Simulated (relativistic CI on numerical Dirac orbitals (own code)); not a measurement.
**One change at a time: Lr58+**

Base calculation: Dirac-Coulomb-Breit CI, orbitals from a KLI potential per configuration, a model potential for QED, unscaled Slater integrals.

CI space (outside the closed core [Ar] 3d10): 4s2 4p6 4d9, 4s2 4p6 4d8 4f, 4s2 4p5 4d10, 4s2 4p5 4d9 4f, 4s 4p6 4d10, 4s 4p6 4d9 4f, 4s2 4p6 4d8 5s, 4s2 4p6 4d7 4f 5s, 4s2 4p6 4d8 5p, 4s2 4p6 4d8 5d, 4s2 4p5 4d9 5s. Double excitations out of closed p, d and f shells are left out; levels of such configurations are missing from the list, as are those of other unlisted configurations, and high levels can miss mixing partners.

The lowest level and the first level of each name with at least 55 % of one term (blank where a level has no safe partner in the second run):

```tsv
Level	Base (eV)	Shift (eV)
4s2 4p6 4d9 2D_5/2	0.000	0.000
4s2 4p6 4d9 2D_3/2	98.881	-0.002
4s2 4p6 4d8 4f 4I°_15/2	364.820	+2.491
4s2 4p6 4d8 4f 4H°_13/2	368.593	+2.491
4s2 4p6 4d8 4f 4F°_3/2	427.236	+2.480
4s2 4p6 4d8 4f 4I°_11/2	434.799	+2.491
4s2 4p6 4d8 4f 2K°_13/2	438.498	+2.491
4s2 4p6 4d8 4f 2I°_11/2	452.390	+2.491
4s2 4p6 4d8 4f 4I°_13/2	463.694	+2.491
4s2 4p6 4d8 4f 2K°_15/2	467.787	+2.491
```

At this charge energies of transitions that change n are usually good to better than 1 %, and those within a shell (Δn = 0) to a few per cent.

Q: One thing was changed in a second run, which moved the levels as shown. Which?
A. QED terms removed
B. P86 correlation estimate
C. one mean potential for all configurations
D. Breit term removed
E. configuration mixing switched off

A: B. P86 correlation estimate. A correlation estimate moves all levels of a configuration together before mixing; mixed levels move by a weighted share.

LS names give the leading component of a level, which can be under half, so a name can repeat, a term be missing and a line seem to break the LS rules.

Cost: of two timed runs behind this, the shorter took 0.79 s of wall time and the longer 0.8 s, on one thread of Arm Neoverse V1. The hosts were shared with other jobs.
